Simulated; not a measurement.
No3+, configuration [Rn] 5f13. Method: Dirac Kohn-Sham, BLYP, spin-unpolarised, spherical densities, finite nucleus; open shells are shared between the two j in proportion to 2j + 1; Fermi nuclear charge, rms radius 5.9 fm (estimated from 0.836 A^(1/3) + 0.57 fm); computed with a radial shooting solver on a logarithmic mesh with Libxc functionals.

Spin-orbit splittings of the eigenvalues, e(l+1/2) - e(l-1/2), with zeta = 2 splitting/(2l+1) and mean radii in bohr:

shell,occ.,splitting (eV),zeta (eV),<r> j=l-1/2,<r> j=l+1/2
2p,6,6487,4325,0.03804,0.04974
3p,6,1535,1023,0.1168,0.1377
3d,10,290.1,116.0,0.1180,0.1240
4p,6,420.3,280.2,0.2665,0.3060
4d,10,73.71,29.48,0.2991,0.3103
4f,14,20.72,5.919,0.2921,0.2974
5p,6,110.9,73.93,0.5608,0.6433
5d,10,16.30,6.522,0.6995,0.7274
5f,13,2.466,0.7046,0.9947,1.027
6p,6,17.64,11.76,1.321,1.583

The run behind this took 0.22 s (wall time) on one thread (processor not recorded).
